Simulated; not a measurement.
Values are calculated unless marked as measured or tabulated.
Q: These are the eigenvalues of the occupied orbitals of an atom or ion with whole-number occupations (Ry). Code: a radial shooting solver on a logarithmic mesh with Libxc functionals. Model: scalar-relativistic Kohn-Sham, SCAN, spin-polarised, spherical densities, finite nucleus; meta-GGA in the generalised Kohn-Sham scheme; Fermi nuclear charge, rms radius of each element as measured or else 0.836 A^(1/3) + 0.57 fm.

1s up: -7811.158
1s down: -7811.085
2s up: -1715.216
2s down: -1712.896
2p up: -1504.928
2p down: -1502.971
3s up: -651.5107
3s down: -648.6952
3p up: -590.6911
3p down: -587.8971
3d up: -540.9545

Which element is it, and in what charge state? The configuration may be excited. Open shells, if any, are filled with parallel spins first.

A: Z = 87, francium, charge +65: Fr65+ in [Ar] 3d4. The list shows which subshells hold electrons but not how many an open one holds; the 1s level, -3905.6 hartree, gives Z - s = 88.4 by -(Z - s)^2/2, which with screening and relativity narrows Z to a few neighbours, and the depths of the outer levels then fix element, charge and occupations together.

Cost: the calculation behind this needed 0.14 s on one thread (processor not recorded).
